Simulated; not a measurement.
Reactions of CH$_{4}$F$_{2}$GeO, SMILES `O[CH](F)[GeH2][F]`.

Computed with an electronic-structure code on PBE0-D4/def2-TZVP structures; ΔE is electronic, products minus reactants. CCSD(T)/CBS is the MP2 limit (def2-TZVPP, def2-QZVPP) plus CCSD(T) − MP2 in def2-TZVPP, frozen cores. This one scheme is used for every species. DFT in def2-TZVPP. For Ga, Ge outer-core shells are correlated without core-valence functions, which leaves a few kJ/mol of doubt a bond. Scalar relativity is left out up to krypton. Each species was taken in one conformer, which may not be the lowest.

```json
{"reaction": "`O[CH](F)[GeH2][F]` + CH₃NH₂ → `CNC(O)F` + `[F][GeH3]`", "CCSD(T)/CBS(def2) (kJ/mol)": "-18"}
{"reaction": "`O[CH](F)[GeH2][F]` + `[NH2][AlH][SiH3]` → `[NH2][AlH][GeH2][F]` + `OC(F)[SiH3]`", "CCSD(T)/CBS(def2) (kJ/mol)": "-24"}
{"reaction": "`O[CH](F)[GeH2][F]` + `C#CC=C` → `C#[C][GeH2][F]` + `C=CC(O)F`", "CCSD(T)/CBS(def2) (kJ/mol)": "?"}
{"reaction": "`O[CH](F)[GeH2][F]` + `BO` → `B[O][GeH2][F]` + `OCF`", "CCSD(T)/CBS(def2) (kJ/mol)": "-73"}
{"reaction": "`O[CH](F)[GeH2][F]` + `[CH3][GaH][CH]=O` → `[CH3][GaH][GeH2][F]` + `O=CC(O)F`", "CCSD(T)/CBS(def2) (kJ/mol)": "-87"}
{"reaction": "`O[CH](F)[GeH2][F]` + NH₃ → `[NH2][GeH2][F]` + `OCF`", "CCSD(T)/CBS(def2) (kJ/mol)": "?"}
{"reaction": "`O[CH](F)[GeH2][F]` + `N[SiH3]` → `N[SiH2]C(O)F` + `[F][GeH3]`", "CCSD(T)/CBS(def2) (kJ/mol)": "-18"}
{"reaction": "`O[CH](F)[GeH2][F]` + H₂S → `[F][GeH2][SH]` + `OCF`", "CCSD(T)/CBS(def2) (kJ/mol)": "-88"}
{"reaction": "`O[CH](F)[GeH2][F]` + `[NH2][GeH3]` → `[F][GeH2][NH][GeH3]` + `OCF`", "CCSD(T)/CBS(def2) (kJ/mol)": "?"}
```

Task: Fill in the missing values. (An estimate is asked.)

Result: the program gave: `O[CH](F)[GeH2][F]` + `C#CC=C` → `C#[C][GeH2][F]` + `C=CC(O)F`: -45.0 kJ/mol; `O[CH](F)[GeH2][F]` + NH₃ → `[NH2][GeH2][F]` + `OCF`: -58.5 kJ/mol; `O[CH](F)[GeH2][F]` + `[NH2][GeH3]` → `[F][GeH2][NH][GeH3]` + `OCF`: -72.8 kJ/mol.

Largest T1 diagnostic: 0.015, for `[CH3][GaH][CH]=O`.

Wall times of runs on species here (3 to 11 atoms): PBE0-D4/def2-TZVPP single point (24 runs), 0.25 to 5.5 s each on 2 to 4 threads; PBE0-D4/def2-TZVP vibrational analysis (19 runs), 2.9 s to 3.1 min each on 2 to 4 threads, plus one NVIDIA H100 GPU for one of the runs. They ran on various AMD EPYC, Arm Neoverse and Intel Xeon processors (where recorded). Some hosts and some GPUs were shared, and the program was a development build.
